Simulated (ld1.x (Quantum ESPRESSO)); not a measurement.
# LDA (PZ) RRKJ dataset for Cl (Z = 17), scalar-relativistic all-electron reference.

The input file (ld1.x (Quantum ESPRESSO) 7.5):

```
&input
   title='Cl', zed=17., rel=1, dft='PZ', iswitch=3,
   config='[Ne] 3s2 3p4 3d-2',
   nld=3, rlderiv=1.35, eminld=-4.0, emaxld=5.0, deld=0.02
 /
 &inputp
   pseudotype=2, tm=.false., rho0=0.001, lloc=2,
   nlcc=.false.,
   file_pseudopw='Cl.UPF', file_wfcaegen='ae.wfc', file_wfcncgen='nc.wfc', file_beta='beta', file_chi='chi'
 /
3
3S  1  0   2.00   0.00  1.00  1.00  0.0
3P  2  1   4.00   0.00  1.25  1.25  0.0
3D  3  2  -2.00   0.15  1.00  1.00  0.0
 &test
   configts(1)='3s2 3p4'
 /
```

Command:

```bash
ld1.x < Cl.in > Cl.out
```

Output (shortened: banner, matrices, multipoles, cross overlaps and the repeated all-electron block are left out):

```
[... start of the log left out ...]
     3 1     3P 1( 4.00)        -1.4341        -0.7170       -19.5116

     final scf error:  4.3E-15 reached in  26 iterations

     Etot =    -919.204028 Ry,    -459.602014 Ha,  -12506.407922 eV

     Ekin =     922.688879 Ry,     461.344439 Ha,   12553.821734 eV
     Encl =   -2180.903545 Ry,   -1090.451773 Ha,  -29672.704369 eV
     Eh   =     391.702473 Ry,     195.851237 Ha,    5329.383644 eV
     Exc  =     -52.691835 Ry,     -26.345917 Ha,    -716.908931 eV

     normalization and overlap integrals

     s(1S/1S) =  1.000000  <r> =   0.0912  <r2> =    0.0112  r(max) =   0.0596
     s(2S/2S) =  1.000000  <r> =   0.4458  <r2> =    0.2362  r(max) =   0.3649
     s(2P/2P) =  1.000000  <r> =   0.4075  <r2> =    0.2070  r(max) =   0.3025
     s(3S/3S) =  1.000000  <r> =   1.4901  <r2> =    2.5703  r(max) =   1.2577
     s(3P/3P) =  1.000000  <r> =   1.7058  <r2> =    3.4410  r(max) =   1.3900

     ------------------------ End of All-electron run ------------------------

     --------------------- Generating NC pseudopotential ---------------------

      Generating local pot.: lloc=2, matching radius rcloc =   1.0000
     Message from routine compute phi:
     negative determinant

      ld=   1.094317 f2ae -4.128700 faenor  0.166538
           0        1158        1157   101.16842031623084

 %%%%%%%%%%%%%%%%%%%%%%%%%%%%%%%%%%%%%%%%%%%%%%%%%%%%%%%%%%%%%%%%%%%%%%%%%%%%%%
     Error in routine compute_chi (1):
     n is too large
 %%%%%%%%%%%%%%%%%%%%%%%%%%%%%%%%%%%%%%%%%%%%%%%%%%%%%%%%%%%%%%%%%%%%%%%%%%%%%%

     stopping ...
```

The run stopped because the Bessel-function wave could not be built (negative determinant in compute_phi), and the routine for χ then failed on it.

The run took about 0.63 s on one core of a shared server CPU.
